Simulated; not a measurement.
A made-up structure of C2H3NSi, singlet:

| atom | x (Å) | y (Å) | z (Å) |
| --- | --- | --- | --- |
| C1 | -2.1061 | -0.4120 | -1.2899 |
| Si2 | -0.8987 | 0.1578 | -0.3306 |
| N3 | 0.6748 | -0.4053 | 0.0661 |
| C4 | 1.5351 | 0.1220 | 0.8237 |
| H5 | -3.1055 | -0.1441 | -1.6016 |
| H6 | -1.7200 | -1.3906 | -1.1605 |
| H7 | 1.4041 | 1.0640 | 1.3699 |

It is relaxed with PBE-D4/def2-SVP and then PBE0-D4/def2-TZVP. Atoms count as bonded within 1.22 times the sum of their covalent radii (H–H: 0.88 Å). The end point is not checked to be a true minimum.

Problem. Does its bonding change? (Judge from chemistry; the calculation decides.)

Solution. By the calculation: No: no bond forms or breaks.

Where it ends: The first stage lowers the energy by 2.27 eV in 15 steps. It ends as C₂H₃NSi ([CH][N][Si][CH2]):
C1  (-1.916, -0.548, -1.136)
Si2  (-1.545, 0.999, -0.439)
N3  (0.141, 0.375, 0.261)
C4  (1.163, 0.211, 0.755)
H5  (-2.855, -0.661, -1.675)
H6  (-1.320, -1.456, -1.110)
H7  (2.115, 0.072, 1.220)
(Å)

Labels in which every atom is bracketed show which atoms are joined, not bond orders.

For scale, one of the runs: PBE0-D4/def2-TZVP relaxation, 148 basis functions, launched by `dft run in.yaml --threads 2 --pin off --events-out ev --progress --plain --max-ram 4352MiB`. The run took about 37 s on 2 CPU threads of an Intel Xeon Platinum 8175M (shared host).
